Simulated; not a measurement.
All-electron atom: I XXXVII in [Ne] 3s2 3p5 (the NIST ground configuration). Calculated with a radial shooting solver on a logarithmic mesh with Libxc functionals: Dirac Kohn-Sham, LDA (Slater exchange, Perdew-Wang correlation), spin-unpolarised, spherical densities, point nucleus; open shells fill j = l - 1/2 first.

Unscreened Slater integrals over Kohn-Sham orbitals (eV). Large and small components are both included. Empty in this configuration: 3d3/2.

integral,value
"F0(3p3/2,3p3/2)",87.320
"F2(3p3/2,3p3/2)",43.788
"F0(3p3/2,3p1/2)",88.675
"G2(3p3/2,3p1/2)",44.045
"F0(3p3/2,3s1/2)",86.331
"G1(3p3/2,3s1/2)",55.884
"F0(3p3/2,2p3/2)",115.61
"F2(3p3/2,2p3/2)",29.594
"G0(3p3/2,2p3/2)",11.787
"G2(3p3/2,2p3/2)",12.951
"F0(3p3/2,3d3/2)",92.275
"F2(3p3/2,3d3/2)",43.961
"G1(3p3/2,3d3/2)",45.579
"G3(3p3/2,3d3/2)",30.773
"F0(3p1/2,3p1/2)",90.124
"F0(3p1/2,3s1/2)",87.606
"G1(3p1/2,3s1/2)",55.615
"F0(3p1/2,2p3/2)",118.74
"G2(3p1/2,2p3/2)",12.825
"F0(3p1/2,3d3/2)",93.988
"G1(3p1/2,3d3/2)",48.572
"F0(3s1/2,3s1/2)",85.578
"F0(3s1/2,2p3/2)",112.11
"G1(3s1/2,2p3/2)",11.388
"F0(3s1/2,3d3/2)",91.172
"G2(3s1/2,3d3/2)",34.853
"F0(2p3/2,2p3/2)",240.85
"F2(2p3/2,2p3/2)",114.79
"F0(2p3/2,3d3/2)",127.35
"F2(2p3/2,3d3/2)",39.809
"G1(2p3/2,3d3/2)",36.809
"G3(2p3/2,3d3/2)",21.255
"F0(3d3/2,3d3/2)",100.79
"F2(3d3/2,3d3/2)",52.027

Run time: the run behind this needed 0.1 s on one thread (processor not recorded).
